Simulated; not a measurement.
Reaction (redistribution): `C[SiH]([AlH2])N[SiH3]` + `C[SiH2]NPS` → `C[SiH2]N[PH][AlH2]` + `C[SiH](S)N[SiH3]`

Computed with an electronic-structure code on PBE0-D4/def2-TZVP structures; ΔE is electronic, products minus reactants. CCSD(T)/CBS adds triple-zeta CCSD(T) − MP2 to the extrapolated MP2 energy (def2 sets, frozen cores). DFT in def2-TZVPP. B3LYP here is the variant with VWN-RPA as its local correlation; programs differ in this. One conformer a species, not always the lowest. Close contacts that the SMILES don't draw, and that count in the energies: H···Al 2.00 Å in `C[SiH]([AlH2])N[SiH3]`.

`C[SiH]([AlH2])N[SiH3]`:

Z-matrix (Å, degrees):
```
C
Si 1 1.876
H 1 1.094 2 111.2
H 1 1.092 2 111.2 3 120.8
H 1 1.094 2 110.3 3 -119.2
Al 2 2.469 1 117.8 3 -168.3
N 2 1.764 1 109.5 3 -58.1
H 2 1.498 1 106.3 3 59.6
H 6 1.593 2 119.1 1 21.8
H 6 1.592 2 121.2 1 -150.7
Si 7 1.701 2 120.5 1 -132.4
H 7 1.011 2 120.1 1 55.2
H 11 1.486 7 116.9 2 -94.7
H 11 1.486 7 114.0 2 136.6
H 11 1.527 7 106.1 2 21.0
```

`C[SiH2]NPS`:

Cartesian coordinates in Å:
```
C 1.216 -1.327 -0.396
Si -0.583 -0.887 -0.185
N -0.991 0.689 -0.799
P -1.037 2.155 0.047
S 0.847 2.446 1.007
H 1.486 -1.361 -1.454
H 1.856 -0.590 0.092
H 1.423 -2.311 0.034
H -0.945 -0.845 1.257
H -1.425 -1.896 -0.885
H -0.974 0.829 -1.799
H -1.691 1.681 1.210
H 0.817 1.416 1.871
```

`C[SiH2]N[PH][AlH2]`:

Z-matrix (Å, degrees):
```
C
Si 1 1.862
H 1 1.093 2 110.4
H 1 1.093 2 110.5 3 -119.4
H 1 1.092 2 111.0 3 120.2
N 2 1.735 1 111.7 3 -59.1
H 2 1.489 1 111.4 3 -176.5
H 2 1.491 1 108.7 3 63.9
P 6 1.710 2 122.0 1 59.3
H 6 1.007 2 118.1 1 -128.5
Al 9 2.318 6 107.2 2 -148.7
H 9 1.427 6 104.7 2 108.5
H 11 1.588 9 120.1 6 22.3
H 11 1.587 9 117.7 6 -163.2
```

`C[SiH](S)N[SiH3]`:

Cartesian coordinates in Å:
```
C 0.318 1.288 1.098
Si 1.206 0.000 0.091
S 2.137 -1.498 1.309
N 0.071 -0.688 -1.007
Si -1.604 -0.320 -1.219
H 1.016 1.756 1.795
H -0.496 0.848 1.680
H -0.101 2.070 0.457
H 2.381 0.580 -0.611
H 0.986 -1.925 1.855
H 0.413 -1.458 -1.564
H -1.810 1.118 -1.537
H -2.411 -0.619 -0.004
H -2.106 -1.151 -2.343
```

CCSD(T)/CBS gives -67.9 kJ/mol.

(1) Another level gave -65.4 kJ/mol. Which?
A. PBE0/def2-TZVPP
B. CCSD/def2-TZVPP
C. B3LYP-D4/def2-TZVPP
D. HF/def2-TZVPP

Largest T1 diagnostic among the species: 0.012.

Answers

(1) C. B3LYP-D4 -65.4, PBE0 -60.0, CCSD/def2-TZVPP -73.2, HF/def2-TZVPP -90.6 kJ/mol.

From PBE to PBE0 (25 % exact exchange), in def2-TZVPP and without D4, ΔE moves by −6.7 kJ/mol. The D4 term adds +4.6 kJ/mol with B3LYP and +2.4 kJ/mol with PBE0; it sums over pairs of atoms, weighted by their polarisabilities, and B3LYP, whose exchange is more repulsive, gets the larger term.

CCSD(T)/CBS has its own doubt, a few kJ/mol and more with outer-core shells, so smaller differences from it don't rank the levels.

Wall-clock times of runs on species here (13 to 15 atoms): PBE0-D4/def2-TZVPP single point (4 runs), 2.2 to 5.5 s each on 2 to 4 threads, plus one NVIDIA H100 GPU for 2 of the runs; B3LYP-D4/def2-TZVPP single point (4 runs), 2.3 to 8.5 s each on 2 to 4 threads, plus one NVIDIA H100 GPU for 2 of the runs; PBE0-D4/def2-TZVP relaxation (4 runs), 20 to 82 s each on 2 to 4 threads, plus one NVIDIA H100 GPU for 2 of the runs; CCSD(T)/def2-TZVPP single point (4 runs), 5.5 s to 17 min each on 2 to 4 threads, plus one NVIDIA H100 GPU for 2 of the runs; PBE0-D4/def2-TZVP vibrational analysis (2 runs), 4 to 4.6 min each on 4 threads. They ran on AMD EPYC 7R13 or Arm Neoverse V1 (where recorded). Some hosts and some GPUs were shared, and the program was a development build.
